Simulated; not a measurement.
Reaction (cleavage of the Ga–Ga bond): `[OH][GaH][GaH2]` + `NBO` → `OB[NH][GaH2]` + `[OH][GaH2]`

Isolated molecules relaxed with PBE0-D4/def2-TZVP; ΔE leaves out vibrations. CCSD(T)/CBS adds triple-zeta CCSD(T) − MP2 to the extrapolated MP2 energy (def2 sets, frozen cores). This one scheme is used for every species. For Ga outer-core shells are correlated without core-valence functions, which leaves a few kJ/mol of doubt a bond. Scalar relativity is left out up to krypton. One conformer a species, not always the lowest. Close contacts that the SMILES don't draw, and that count in the energies: Ga···O 2.21 Å in `OB[NH][GaH2]`.

| species | CCSD(T)/CBS(def2) energy (Eh) |
| --- | --- |
| `[OH][GaH][GaH2]` | -3925.47057 |
| `NBO` | -157.17416 |
| `OB[NH][GaH2]` | -2081.71470 |
| `[OH][GaH2]` | -2000.92981 |

Task: Work out ΔE.

Result: ΔE = (-2081.71470) + (-2000.92981) − (-3925.47057) − (-157.17416) = 0.00022 Eh = +0.01 eV.

Largest T1 diagnostic among the species: 0.015.

From PBE to PBE0 (25 % exact exchange), in def2-TZVPP and without D4, ΔE moves by −0.06 eV. The D4 term adds −0.05 eV with B3LYP and −0.03 eV with PBE0; it sums over pairs of atoms, weighted by their polarisabilities, and B3LYP, whose exchange is more repulsive, gets the larger term.

B3LYP here is the variant with VWN-RPA as its local correlation; programs differ in this.

Wall-clock times of runs on species here (5 to 9 atoms): PBE0-D4/def2-TZVPP single point (4 runs), 1.8 to 4 s each; PBE0-D4/def2-TZVP vibrational analysis (4 runs), 62 s to 2.4 min each. They ran on 2 threads of Arm Neoverse V2 or Intel Xeon Platinum 8581C (where recorded). Some hosts were shared with other jobs. The program was a development build.
